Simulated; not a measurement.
Isoelectronic series with 69 electrons, all held in the configuration [Xe] 4f13 6s2, which need not be the ground one along the series. All-electron calculation, Dirac Kohn-Sham, PBE, spin-unpolarised, spherical densities, finite nucleus; open shells fill j = l - 1/2 first; Fermi nuclear charge, rms radius of each element as measured or else 0.836 A^(1/3) + 0.57 fm. Program: a radial shooting solver on a logarithmic mesh with Libxc functionals. Total energies (hartree) and mean radii <r> (bohr):

| ion | E (hartree) | 4f7/2 | 4f5/2 | 6s1/2 | 5p3/2 |
|---|---|---|---|---|---|
| Tm | -13580.7078 | 0.8242 | 0.7989 | 3.972 | 1.511 |
| Yb+ | -14073.9252 | 0.7446 | 0.7298 | 3.305 | 1.439 |
| Lu2+ | -14578.0133 | 0.6920 | 0.6805 | 2.903 | 1.369 |
| Hf3+ | -15093.0570 | 0.6509 | 0.6412 | 2.621 | 1.305 |
| Ta4+ | -15619.0592 | 0.6169 | 0.6083 | 2.407 | 1.247 |
| W5+ | -16156.1062 | 0.5878 | 0.5800 | 2.236 | 1.194 |
| Re6+ | -16704.3038 | 0.5624 | 0.5551 | 2.094 | 1.147 |
| Os7+ | -17263.7037 | 0.5398 | 0.5330 | 1.973 | 1.103 |
| Ir8+ | -17834.4953 | 0.5196 | 0.5131 | 1.868 | 1.063 |
| Pt9+ | -18416.7057 | 0.5012 | 0.4951 | 1.777 | 1.027 |
| Au10+ | -19010.5012 | 0.4845 | 0.4785 | 1.695 | 0.9926 |
| Hg11+ | -19615.9663 | 0.4691 | 0.4633 | 1.622 | 0.9611 |
| Tl12+ | -20233.2768 | 0.4548 | 0.4492 | 1.556 | 0.9317 |
| Pb13+ | -20862.5238 | 0.4416 | 0.4362 | 1.496 | 0.9042 |
| Bi14+ | -21503.8800 | 0.4293 | 0.4240 | 1.441 | 0.8785 |
| Po15+ | -22157.4414 | 0.4178 | 0.4125 | 1.390 | 0.8544 |

4f7/2 drops below 6s1/2 between Tm and Yb+. 4f7/2 drops below 5p3/2 between Ta4+ and W5+. 4f5/2 drops below 6s1/2 between Tm and Yb+. 4f5/2 drops below 5p3/2 between Ta4+ and W5+.

Run times: 16 timed runs behind this needed 0.15 to 0.31 s of wall time each (median 0.16 s), on one thread (processor not recorded).
